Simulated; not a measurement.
Input (B2GP-PLYP/def2-TZVPD):

Input:
```yaml
crystal:
  periodic: [false, false, false]
  atoms:
    - {symbol: Ge, position_ang: [-0.00263055, -0.00149746, 0.06746787]}
    - {symbol: H, position_ang: [0.01752085, -1.13988723, -1.10627570]}
    - {symbol: H, position_ang: [0.06665674, 1.18780607, -1.05269626]}
basis:
  gaussian:
    orbitals: def2-TZVPD
hamiltonian:
  xc: {name: B2GP-PLYP}
total_charge: -1
magnetization: {spin_polarized: true, initial_magnetization: 1}
correlation: {electrons: outside_noble_gas}
```

Output:

```
Functional definition: B2GP-PLYP
integrals: 0.03 GiB planned
498 factors; integrals over basis functions are off by at most 6.6e-4 eV
mean field: 0.24 GiB planned
mean field evaluation 1: about -56532.7956 eV, gradient 1.1e1 eV
mean field evaluation 2: about -56532.8011 eV, gradient 1.1e1 eV
mean field evaluation 4: about -56533.2352 eV, gradient 8.1e-1 eV
mean field evaluation 8: about -56533.2471 eV, gradient 2.2e-2 eV
mean field evaluation 16: about -56533.2471 eV, gradient 5.0e-5 eV
mean field -56533.24712933 eV, -2077.5585123916 hartree, gradient 3.1e-6 eV, S^2 0.759466; 0 other end points of the search recorded, 0 dependent functions left out
14 core orbitals not correlated
reference -56533.24722161 eV, -2077.5585157831 hartree; 4, 3 occupied and 54, 55 virtual orbitals, 498 factors
second order -3.60903742 eV of doubles, -0.00000000 eV of singles
Total energy: -56534.54647509 eV, -2077.6062624675 hartree
```
